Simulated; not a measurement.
## Molecular dynamics of Cl2FGe2H5

The input (input.yaml):

```yaml
crystal:
  periodic: [false, false, false]
  atoms:
    - { symbol: Ge, position_ang: [-0.279949, -0.02537, -0.043966] }
    - { symbol: H, position_ang: [0.039779, 0.311043, 1.68561] }
    - { symbol: Cl, position_ang: [1.912432, -0.231266, -0.147311] }
    - { symbol: Cl, position_ang: [-0.634536, 1.873668, -0.961077] }
    - { symbol: Ge, position_ang: [-1.195851, -2.100513, -0.949129] }
    - { symbol: H, position_ang: [-1.172102, -3.111547, 0.196363] }
    - { symbol: H, position_ang: [-2.619969, -1.804942, -1.406936] }
    - { symbol: H, position_ang: [-0.307332, -2.560239, -2.103756] }
    - { symbol: F, position_ang: [-1.966937, 0.088827, 1.110486] }
    - { symbol: H, position_ang: [-0.868736, 0.270736, 1.708812] }
basis:
  gaussian: { orbitals: def2-SVP }
hamiltonian:
  xc: hf
md:
  timestep: 0.5
  n_steps: 200
  ensemble: nve
  temperature: 300.0
  initial_velocities: maxwell_boltzmann
  seed: 8094
```

Run as:

```bash
$ dft run input.yaml --threads 4 --pin off --max-ram 5120MiB --backend cpu --events-out ev --progress --plain --runs-dir out
```

It starts at the highest image of a converged band. Of that band: Neighbouring images differ by up to 2.4 eV, so the band resolves the path poorly. A vibrational analysis at the climbing image gives one clearly imaginary mode, 1475i cm⁻¹: a first-order saddle point.

Output, in part (one step line in 7, the closing report, with atoms numbered from 0):

```
md step     0: t =     0.00 fs  T =   300.0 K  F+E_penalty+E_count = -140715.19143327 eV  E_kin = 0.310224 eV  conserved = -140714.88120927 eV  (37 SCF iters)
md step     7: t =     3.50 fs  T =   158.7 K  F+E_penalty+E_count = -140715.04387091 eV  E_kin = 0.164066 eV  conserved = -140714.87980484 eV  (38 SCF iters)
md step    14: t =     7.00 fs  T =   291.2 K  F+E_penalty+E_count = -140715.18216754 eV  E_kin = 0.301104 eV  conserved = -140714.88106391 eV  (36 SCF iters)
md step    21: t =    10.50 fs  T =   408.6 K  F+E_penalty+E_count = -140715.30318318 eV  E_kin = 0.422569 eV  conserved = -140714.88061448 eV  (35 SCF iters)
md step    28: t =    14.00 fs  T =   684.0 K  F+E_penalty+E_count = -140715.58769705 eV  E_kin = 0.707281 eV  conserved = -140714.88041639 eV  (36 SCF iters)
md step    35: t =    17.50 fs  T =   991.9 K  F+E_penalty+E_count = -140715.90576478 eV  E_kin = 1.025675 eV  conserved = -140714.88009014 eV  (37 SCF iters)
md step    42: t =    21.00 fs  T =  1333.8 K  F+E_penalty+E_count = -140716.25950615 eV  E_kin = 1.379273 eV  conserved = -140714.88023349 eV  (36 SCF iters)
md step    49: t =    24.50 fs  T =  1545.7 K  F+E_penalty+E_count = -140716.47818748 eV  E_kin = 1.598413 eV  conserved = -140714.87977462 eV  (36 SCF iters)
md step    56: t =    28.00 fs  T =  1619.3 K  F+E_penalty+E_count = -140716.55478413 eV  E_kin = 1.674526 eV  conserved = -140714.88025855 eV  (36 SCF iters)
md step    63: t =    31.50 fs  T =  1509.5 K  F+E_penalty+E_count = -140716.44040806 eV  E_kin = 1.560926 eV  conserved = -140714.87948191 eV  (34 SCF iters)
md step    70: t =    35.00 fs  T =  1409.3 K  F+E_penalty+E_count = -140716.33683065 eV  E_kin = 1.457333 eV  conserved = -140714.87949793 eV  (36 SCF iters)
md step    77: t =    38.50 fs  T =  1609.5 K  F+E_penalty+E_count = -140716.54392860 eV  E_kin = 1.664310 eV  conserved = -140714.87961909 eV  (34 SCF iters)
md step    84: t =    42.00 fs  T =  1920.7 K  F+E_penalty+E_count = -140716.86638839 eV  E_kin = 1.986160 eV  conserved = -140714.88022825 eV  (34 SCF iters)
md step    91: t =    45.50 fs  T =  2120.8 K  F+E_penalty+E_count = -140717.07377103 eV  E_kin = 2.193125 eV  conserved = -140714.88064640 eV  (34 SCF iters)
md step    98: t =    49.00 fs  T =  2057.3 K  F+E_penalty+E_count = -140717.00765149 eV  E_kin = 2.127450 eV  conserved = -140714.88020191 eV  (24 SCF iters)
md step   105: t =    52.50 fs  T =  1987.3 K  F+E_penalty+E_count = -140716.93609940 eV  E_kin = 2.055048 eV  conserved = -140714.88105128 eV  (31 SCF iters)
md step   112: t =    56.00 fs  T =  1838.1 K  F+E_penalty+E_count = -140716.78096135 eV  E_kin = 1.900696 eV  conserved = -140714.88026500 eV  (34 SCF iters)
md step   119: t =    59.50 fs  T =  1860.2 K  F+E_penalty+E_count = -140716.80519082 eV  E_kin = 1.923627 eV  conserved = -140714.88156336 eV  (36 SCF iters)
md step   126: t =    63.00 fs  T =  1874.5 K  F+E_penalty+E_count = -140716.81900752 eV  E_kin = 1.938404 eV  conserved = -140714.88060395 eV  (36 SCF iters)
md step   133: t =    66.50 fs  T =  2103.0 K  F+E_penalty+E_count = -140717.05672636 eV  E_kin = 2.174684 eV  conserved = -140714.88204222 eV  (36 SCF iters)
md step   140: t =    70.00 fs  T =  2266.4 K  F+E_penalty+E_count = -140717.22483176 eV  E_kin = 2.343632 eV  conserved = -140714.88119970 eV  (36 SCF iters)
md step   147: t =    73.50 fs  T =  2484.4 K  F+E_penalty+E_count = -140717.45166385 eV  E_kin = 2.569115 eV  conserved = -140714.88254869 eV  (34 SCF iters)
md step   154: t =    77.00 fs  T =  2381.5 K  F+E_penalty+E_count = -140717.34456928 eV  E_kin = 2.462674 eV  conserved = -140714.88189545 eV  (34 SCF iters)
md step   161: t =    80.50 fs  T =  2127.3 K  F+E_penalty+E_count = -140717.08194906 eV  E_kin = 2.199773 eV  conserved = -140714.88217563 eV  (34 SCF iters)
md step   168: t =    84.00 fs  T =  1775.0 K  F+E_penalty+E_count = -140716.71675925 eV  E_kin = 1.835452 eV  conserved = -140714.88130703 eV  (34 SCF iters)
md step   175: t =    87.50 fs  T =  1784.6 K  F+E_penalty+E_count = -140716.72724478 eV  E_kin = 1.845459 eV  conserved = -140714.88178627 eV  (34 SCF iters)
md step   182: t =    91.00 fs  T =  1819.7 K  F+E_penalty+E_count = -140716.76365342 eV  E_kin = 1.881725 eV  conserved = -140714.88192809 eV  (34 SCF iters)
md step   189: t =    94.50 fs  T =  1789.8 K  F+E_penalty+E_count = -140716.73236905 eV  E_kin = 1.850759 eV  conserved = -140714.88160992 eV  (35 SCF iters)
md step   196: t =    98.00 fs  T =  1565.2 K  F+E_penalty+E_count = -140716.49992485 eV  E_kin = 1.618551 eV  conserved = -140714.88137389 eV  (36 SCF iters)
md step   200: t =   100.00 fs  T =  1416.2 K  F+E_penalty+E_count = -140716.34432810 eV  E_kin = 1.464427 eV  conserved = -140714.87990145 eV  (37 SCF iters)
Total energy: -140716.34432810 eV, -5171.2302730939 hartree
Atom 0 at    -0.626355     0.086117    -0.315641 Å, force     1.758473    -0.509220     4.006003 eV/Å
Atom 1 at     4.488416     2.253904     8.350906 Å, force     0.850953    -0.235283    -1.460831 eV/Å
Atom 2 at     1.445191    -0.364644     0.359765 Å, force     0.488438    -0.071124    -1.368544 eV/Å
Atom 3 at    -0.594735     2.092663    -1.122178 Å, force    -0.368821    -0.659662     0.079906 eV/Å
Atom 4 at    -1.097124    -2.339046    -1.129073 Å, force    -0.815249     1.004681     1.606340 eV/Å
Atom 5 at    -0.551237    -3.076755     0.131409 Å, force    -0.249006     0.280890    -0.681818 eV/Å
Atom 6 at    -2.601876    -2.554085    -1.368692 Å, force     0.310136    -0.047659    -0.030851 eV/Å
Atom 7 at    -0.262498    -2.373405    -2.344082 Å, force     0.557037    -0.218200    -0.814987 eV/Å
Atom 8 at    -0.800117     0.240288     1.535798 Å, force    -1.680935     0.220283    -2.796140 eV/Å
Atom 9 at     4.885748     2.143831     7.667745 Å, force    -0.851027     0.235294     1.460923 eV/Å
Dipole moment:    -0.648988    -0.806799    -0.923225 e Å
```

All steps were run. The conserved energy stayed within 0.19 meV per atom of its start (net change 0.13 meV per atom), so the integration is sound. The kinetic energy rose, since the run started high on the potential surface and went downhill. It ends in pieces (Cl2FGe2H3 + H2), so much of that is their flight and rotation, not heat. A run of 0.1 ps of so small a system gives no equilibrium averages. The orbitals stay closed-shell, which can raise the energy where a bond breaks towards radicals; this wasn't checked here.

Between its relaxed ends the band would form Ge1–F9, H2–H10 and break Ge1–H2, F9–H10. These pairs go: Ge1–F9 2.05 → 1.87 Å, H2–H10 0.91 → 0.80 Å, Ge1–H2 1.79 → 10.29 Å, F9–H10 1.26 → 8.58 Å. In the last frame they stand as after the step (other bonds may differ from the relaxed reactants and products). Also parted: Ge1–H10 1.87 → 9.92 Å. It ends as Cl2FGe2H3 + H2. Pairs count as bonded within 1.25 times the sum of covalent radii (0.12 Å more for H–H).

Last frame:

```xyz
10
Properties=species:S:1:pos:R:3
Ge -0.626 0.086 -0.316
H 4.488 2.254 8.351
Cl 1.445 -0.365 0.360
Cl -0.595 2.093 -1.122
Ge -1.097 -2.339 -1.129
H -0.551 -3.077 0.131
H -2.602 -2.554 -1.369
H -0.263 -2.373 -2.344
F -0.800 0.240 1.536
H 4.886 2.144 7.668
```

The run took 7.2 min on 4 threads of Arm Neoverse V1, with other jobs on the host, peak memory 0.42 GiB.
